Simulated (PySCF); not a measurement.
Compound: CH₇BClPSi.
Numbering: `[BH2:1][CH2:2][Si@H:3]([PH2:4])[Cl:5]` (hydrogens: H6, H7 on B1; H8, H9 on C2; H10 on Si3; H11, H12 on P4)

Computed by this run: PBE0-D3(BJ)/def2-SVP geometry optimisation, gas phase (PySCF); density fitting, grid level 1; the optimiser is geomeTRIC in internal coordinates, started from a GFN2-xTB structure with every atom displaced at random (about 0.01 Å).

Step 5: E = -31494.0089 eV
```
atom  x, y, z in Å  |  force x, y, z in eV/Å
B1     -1.2780   -0.6837   -0.6075    0.008  -0.003  -0.010
C2     -0.6877   -2.1087   -0.6558    0.013  -0.008   0.009
Si3     1.0058   -2.0936    0.1732   -0.013   0.071   0.011
P4      2.4368   -0.8543   -1.0515   -0.018  -0.002  -0.027
Cl5     1.7458   -4.0301    0.1832    0.022  -0.056   0.002
H6     -1.9840   -0.3336    0.3104    0.001   0.000  -0.001
H7     -0.9852    0.1298   -1.4553   -0.005   0.003  -0.004
H8     -0.4672   -2.4647   -1.6762   -0.009  -0.005   0.001
H9     -1.2647   -2.8621   -0.0950   -0.006   0.003   0.001
H10     0.9036   -1.6698    1.5982   -0.007  -0.001   0.000
H11     3.4823   -0.9629   -0.0860    0.017   0.002   0.017
H12     1.9369    0.3746   -0.5145   -0.002  -0.003   0.000
```

Step 6: E = -31494.0093 eV
```
atom  x, y, z in Å  |  force x, y, z in eV/Å
B1     -1.2711   -0.6810   -0.6167    0.007  -0.003  -0.011
C2     -0.6923   -2.1099   -0.6513    0.054  -0.042   0.014
Si3     1.0058   -2.0996    0.1708   -0.033   0.136   0.008
P4      2.4325   -0.8428   -1.0425    0.004  -0.011  -0.005
Cl5     1.7463   -4.0332    0.1547    0.035  -0.089   0.004
H6     -1.9525   -0.3093    0.3112   -0.004   0.004  -0.002
H7     -0.9914    0.1130   -1.4867   -0.005   0.010   0.000
H8     -0.4754   -2.4831   -1.6664   -0.026   0.001  -0.001
H9     -1.2668   -2.8543   -0.0755   -0.013   0.011  -0.003
H10     0.9087   -1.6879    1.5996   -0.009  -0.010   0.001
H11     3.4764   -0.9524   -0.0726   -0.010   0.008  -0.008
H12     1.9243    0.3814   -0.5014    0.000  -0.016   0.004
```

Step 7: E = -31494.0099 eV
```
atom  x, y, z in Å  |  force x, y, z in eV/Å
B1     -1.2601   -0.6776   -0.6291    0.001   0.001  -0.006
C2     -0.6966   -2.1120   -0.6454    0.079  -0.064   0.012
Si3     1.0064   -2.1062    0.1681   -0.039   0.143   0.002
P4      2.4262   -0.8284   -1.0316    0.020  -0.015   0.017
Cl5     1.7492   -4.0383    0.1191    0.035  -0.086   0.004
H6     -1.9089   -0.2775    0.3103   -0.008   0.007  -0.004
H7     -0.9988    0.0922   -1.5261   -0.003   0.013   0.003
H8     -0.4890   -2.5072   -1.6541   -0.034   0.007  -0.003
H9     -1.2703   -2.8420   -0.0503   -0.016   0.018  -0.005
H10     0.9132   -1.7131    1.6024   -0.008  -0.015   0.002
H11     3.4682   -0.9361   -0.0574   -0.028   0.011  -0.028
H12     1.9048    0.3871   -0.4825    0.001  -0.020   0.004
```

**Question.** Estimate the geometry and energy of step 8. (The exact step hangs on the optimiser's Hessian estimate; all steps are aligned on step 7, rigid shifts and turns removed.)

**Answer.** E = -31494.0106 eV, largest force 0.081 eV/Å
```
atom  x, y, z in Å  |  force x, y, z in eV/Å
B1     -1.2502   -0.6753   -0.6377   -0.004   0.004  -0.002
C2     -0.6976   -2.1142   -0.6415    0.063  -0.050   0.008
Si3     1.0075   -2.1101    0.1669   -0.025   0.077  -0.004
P4      2.4210   -0.8190   -1.0249    0.020  -0.010   0.023
Cl5     1.7540   -4.0432    0.0966    0.019  -0.041   0.004
H6     -1.8778   -0.2557    0.3078   -0.008   0.005  -0.004
H7     -1.0014    0.0794   -1.5509    0.001   0.009   0.004
H8     -0.5016   -2.5237   -1.6465   -0.025   0.008  -0.002
H9     -1.2741   -2.8313   -0.0335   -0.012   0.015  -0.002
H10     0.9143   -1.7325    1.6052   -0.003  -0.010   0.002
H11     3.4620   -0.9218   -0.0492   -0.026   0.007  -0.027
H12     1.8882    0.3884   -0.4689    0.001  -0.013   0.001
```

The energy changes by -0.0007 eV. The first-order estimate −F·Δx gives -0.0005 eV and the mean of the old and new forces, exact on a quadratic surface, -0.0003 eV. The step makes an angle of 88° with the force vector and moves no atom by more than 0.038 Å.

The cost below is that of the whole optimisation. Hardware: one thread of an Arm Neoverse V2, shared host with 96 logical CPUs at a one-minute load of 86. Cost: 60 s of wall time, 0.52 GiB resident at most.
